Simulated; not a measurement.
Results of a calculation; reference values are marked as such.
The astatine ion At84+, configuration 1s1 (the NIST ground configuration). Code: a radial shooting solver on a logarithmic mesh with Libxc functionals. Model: Dirac Kohn-Sham, exchange-only PBE, spin-unpolarised, spherical densities, finite nucleus; Fermi nuclear charge, rms radius 5.5391 fm.

Radial electron density D(r) = 4 pi r^2 rho(r):

r (bohr),D(r) (e/bohr)
0.0007966,4.557
0.00092,5.604
0.001071,6.944
0.001237,8.472
0.001429,10.29
0.001663,12.56
0.001921,15.08
0.002236,18.15
0.002582,21.46
0.003006,25.36
0.003472,29.38
0.004009,33.62
0.004668,38.17
0.00539,42.32
0.006275,46.22
0.007247,49.13
0.00837,50.90
0.009744,51.17
0.01125,49.64
0.0131,46.05
0.01513,40.91
0.01747,34.46
0.02034,26.88
0.02349,19.75
0.02735,13.03
0.03158,7.966
0.03677,4.198
0.04246,2.004
0.04904,0.8236
0.05709,0.2670

D(r) has 1 maximum, at r = 0.00921 bohr.

Run time: the run behind this took 0.01 s of wall time on one thread (processor not recorded).
